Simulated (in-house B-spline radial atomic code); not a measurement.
Ionisation energies along the 107-electron series, configuration 1s2 2s2 2p6 3s2 3p6 3d10 4s2 4p6 4d10 4f14 5s2 5p6 5d10 5f14 6s2 6p6 6d3/2(4) 6d5/2(1) 7s2, as differences of self-consistent energies. Dirac energy differences include first-order Breit, QED and recoil terms. NIST's values go from ground level to ground level; the uncertainty of those that are theory runs from under 0.1 % in few-electron ions to several per cent in heavy many-electron ones. Computed with an all-electron radial atomic-structure program (B-spline basis): Dirac-Hartree-Fock, jj configuration that fills j = l - 1/2 first, finite nuclei.

For ions that NIST doesn't list, the configuration is carried over from the isoelectronic series.

A number in brackets counts the electrons of a j subshell.

```
 ion              configuration after  ionisation energy (eV)  IE/(q+1)² (eV)  -ε less Coulomb ΔSCF (eV)  Breit and QED recoil part (eV)  tabulated value (eV)  tabulated kind  computed minus tabulated (eV)
  Bh           [Rn] 5f14 6d3/2(4) 7s2                    6.03          6.0261                     1.0831                        0.041472                   7.7  semi-empirical                          -1.67
 Hs+  [Rn] 5f14 6d3/2(4) 6d5/2(1) 7s1                   17.28          4.3212                   0.010552                       -0.068569                  18.2  semi-empirical                          -0.92
Mt2+  [Rn] 5f14 6d3/2(4) 6d5/2(1) 7s1                   27.52           3.058                    0.35115                       -0.091292                     -               -                              -
Ds3+  [Rn] 5f14 6d3/2(4) 6d5/2(1) 7s1                   38.99          2.4369                    0.33093                         -0.1164                     -               -                              -
Rg4+  [Rn] 5f14 6d3/2(4) 6d5/2(1) 7s1                   51.59          2.0634                    0.31986                        -0.14375                     -               -                              -
Cn5+  [Rn] 5f14 6d3/2(4) 6d5/2(1) 7s1                   65.24          1.8122                    0.31384                        -0.17321                     -               -                              -
Fl7+  [Rn] 5f14 6d3/2(4) 6d5/2(1) 7s1                   95.56          1.4932                    0.31005                        -0.23845                     -               -                              -
Mc8+  [Rn] 5f14 6d3/2(4) 6d5/2(1) 7s1                  112.19           1.385                    0.31063                        -0.27429                     -               -                              -
```

Timing: 16 timed runs behind this needed 1.4 to 2.8 s of wall time each (median 1.7 s), on one thread (processor not recorded).
